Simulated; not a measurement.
A geometry optimisation was started from the structure below. SnI4 (intended: SMILES [I][Sn]([I])([I])[I]), all coordinates scaled by 1.25.

```xyz
5

I     -1.9976    -0.8424    -2.6539
Sn     0.0003    -0.0015    -0.0011
I      0.6589     3.3624    -0.0905
I      2.9444    -1.7439    -0.1859
I     -1.6059    -0.7746     2.9314
```
Charge 0, spin multiplicity 1.

Calculation: PBE0/def2-TZVP with def2 ECPs, restricted.

After 8 energy evaluations the energy has fallen by 109.1 kcal/mol and the intended bonds are there. Against the start: Newly counted as bonds: I1–Sn2 (3.43 → 2.67 Å), Sn2–I3 (3.43 → 2.67 Å), Sn2–I4 (3.43 → 2.67 Å), Sn2–I5 (3.43 → 2.67 Å). The end point (Td): minimum.

Final geometry:
```xyz
5

I     -1.5553    -0.6568    -2.0662
Sn     0.0000     0.0000     0.0000
I      0.5122     2.6177    -0.0692
I      2.2918    -1.3588    -0.1446
I     -1.2487    -0.6021     2.2799
```

Bonds are judged by distance (1.2 times the sum of covalent radii, 1.32 for bridging hydrogen, 1.5 where pieces are held stiffly; atoms across a flat four-ring of two O, N, S or halogen bridges, and doubly bridged s-block atoms, are not joined).
